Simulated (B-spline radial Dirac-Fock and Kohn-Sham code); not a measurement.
Cross section and asymmetry of the 5d3/2 subshell of Bh⁶⁺

System: the Bh⁶⁺ ion, configuration 1s2 2s2 2p6 3s2 3p6 3d10 4s2 4p6 4d10 4f14 5s2 5p6 5d10 5f14 6s2 6p6 6d1 (predicted ground configuration). The computed 5d3/2 threshold is 312.4 eV; without correlation, outer thresholds are uncertain by 1 to 2 eV. With an open shell the threshold is an average over the terms of the final ion.

The run's input, task.json:

```json
{"items": [{
  "Z": 107,
  "q": 6,
  "cfg": [[1, 0, 2], [2, 0, 2], [2, 1, 6], [3, 0, 2], [3, 1, 6], [3, 2, 10], [4, 0, 2], [4, 1, 6], [4, 2, 10], [4, 3, 14], [5, 0, 2], [5, 1, 6], [5, 2, 10], [5, 3, 14], [6, 0, 2], [6, 1, 6], [6, 2, 1]],
  "A": 270,
  "rrms": 5.9733,
  "do": ["binding", "quiet", "photo", "scan"],
  "hv": [25.6, 29.7, 34.5, 40.1, 74.0, 77.5, 137.0, 146.0, 360.0, 366.0, 545.0, 743.0, 1040.0, 1380.0, 1630.0, 2260.0, 7520.0, 8290.0, 9360.0, 16700.0, 50800.0, 63600.0, 77600.0, 152000.0]
}]}
```

Launch: `python xray_run.py task.json out`

The computed values come from an atomic code on a B-spline grid: the independent-particle Dirac-Slater model, thresholds from Dirac-Fock. Interchannel coupling and autoionising resonances are not included, so magnitudes near threshold are approximate.

| kinetic energy (eV) | σ (Mb) | β |
| --- | --- | --- |
| 1.5 | 0.208 | 0.26 |
| 1.9 | 0.207 | 0.29 |
| 2.3 | 0.206 | 0.32 |
| 2.9 | 0.204 | 0.36 |
| 3.7 | 0.202 | 0.40 |
| 4.6 | 0.200 | 0.45 |
| 5.7 | 0.197 | 0.49 |
| 7.2 | 0.193 | 0.54 |
| 9.0 | 0.189 | 0.59 |
| 11.2 | 0.183 | 0.64 |
| 14.0 | 0.177 | 0.68 |
| 17.5 | 0.169 | 0.71 |
| 21.9 | 0.161 | 0.73 |
| 27.4 | 0.151 | 0.71 |
| 34.2 | 0.141 | 0.67 |
| 42.8 | 0.131 | 0.57 |
| 53.5 | 0.120 | 0.41 |
| 66.9 | 0.110 | 0.19 |
| 83.7 | 0.101 | -0.10 |
| 104.7 | 0.0946 | -0.42 |
| 130.9 | 0.0907 | -0.71 |
| 163.6 | 0.0895 | -0.90 |
| 204.6 | 0.0901 | -0.96 |
| 255.8 | 0.0913 | -0.88 |
| 319.9 | 0.0922 | -0.70 |
| 400.0 | 0.0914 | -0.47 |

The cross section has a minimum of 0.089 Mb near 164 eV kinetic energy, a Cooper minimum, where a dipole matrix element changes sign; it needs a radial node in the bound orbital. It is largest at the lowest energy, 0.208 Mb. β ranges from -0.96 (at 204.6 eV) to 0.73.

Run: 5.2 s of CPU time on 1 thread of Intel(R) Xeon(R) 6975P-C (shared host), peak memory 0.47 GiB.
